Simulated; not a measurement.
Reactions of CH$_{8}$B$_{2}$Si (`BBC[SiH3]`).

Computed with an electronic-structure code on PBE0-D4/def2-TZVP structures; ΔE is electronic, products minus reactants. CCSD(T)/CBS adds triple-zeta CCSD(T) − MP2 to the extrapolated MP2 energy (def2 sets, frozen cores). This one scheme is used for every species. Functionals use def2-TZVPP. B3LYP here is the variant with VWN-RPA as its local correlation; programs differ in this. def2 core potentials past Kr. For As, Ge, I, In, Sn outer-core shells are correlated without core-valence functions, which leaves a few kJ/mol of doubt a bond. Scalar relativity is left out up to krypton. One conformer a species, not always the lowest. Close contacts that the SMILES don't draw, and that count in the energies: H···Al 1.96 Å in `[AlH2][SiH2][CH2][SnH3]`.

```
                                                                         reaction  CCSD(T)/CBS(def2) (kJ/mol)
                `BBC[SiH3]` + `F[CH2][InH][F]` → `[BH2][InH][CH2]F` + `FBC[SiH3]`                         -64
                                        `BBC[SiH3]` + `CBI` → `BBCBI` + `C[SiH3]`                          -2
            `BBC[SiH3]` + `O[SiH2][NH][AlH2]` → `[AlH2][NH][SiH2]O[SiH3]` + `BBC`                           ?
                                  `BBC[SiH3]` + `COCC=S` → `BBCOC` + `[SiH3]CC=S`                          19
                       `BBC[SiH3]` + `C[NH][GeH3]` → `B[N](C)[GeH3]` + `BC[SiH3]`                        -167
`BBC[SiH3]` + `[AlH2][SiH2][CH2][SnH3]` → `[AlH2][SiH2]BC[SiH3]` + `B[CH2][SnH3]`                         -21
                                              `BBC[SiH3]` + H₂ → `BC[SiH3]` + BH₃                           ?
                    `BBC[SiH3]` + `[SiH3]O[AsH2]` → `[SiH3]CB[AsH2]` + `BO[SiH3]`                           ?
                                        `BBC[SiH3]` + CH₃NH₂ → `BC[SiH3]` + `BNC`                        -166
          `BBC[SiH3]` + `C=N[SiH]([SiH3])Cl` → `C=NBC[SiH3]` + `B[SiH]([SiH3])Cl`                         -47
```

Question: Fill in the missing values. (Estimate.)

Answer: the program gave: `BBC[SiH3]` + `O[SiH2][NH][AlH2]` → `[AlH2][NH][SiH2]O[SiH3]` + `BBC`: -92.5 kJ/mol; `BBC[SiH3]` + H₂ → `BC[SiH3]` + BH₃: -21.9 kJ/mol; `BBC[SiH3]` + `[SiH3]O[AsH2]` → `[SiH3]CB[AsH2]` + `BO[SiH3]`: -204.4 kJ/mol.

Largest T1 diagnostic: 0.016, for `[SiH3]CC=S`.

Wall-clock times of runs on species here (2 to 15 atoms): PBE0-D4/def2-TZVPP single point (29 runs), 0.05 to 5.5 s each on 2 to 4 threads; PBE0-D4/def2-TZVP relaxation (29 runs), 0.15 s to 1.7 min each on 2 to 4 threads, plus one NVIDIA H100 GPU for 2 of the runs; CCSD(T)/def2-TZVPP single point (29 runs), 0.1 s to 17 min each on 2 to 4 threads, plus one NVIDIA H100 GPU for 2 of the runs; PBE0-D4/def2-TZVP vibrational analysis (24 runs), 0.15 s to 3.5 min each on 2 to 4 threads, plus one NVIDIA H100 GPU for one of the runs. They ran on various AMD EPYC, Arm Neoverse and Intel Xeon processors (where recorded). Some hosts and some GPUs were shared, and the program was a development build.
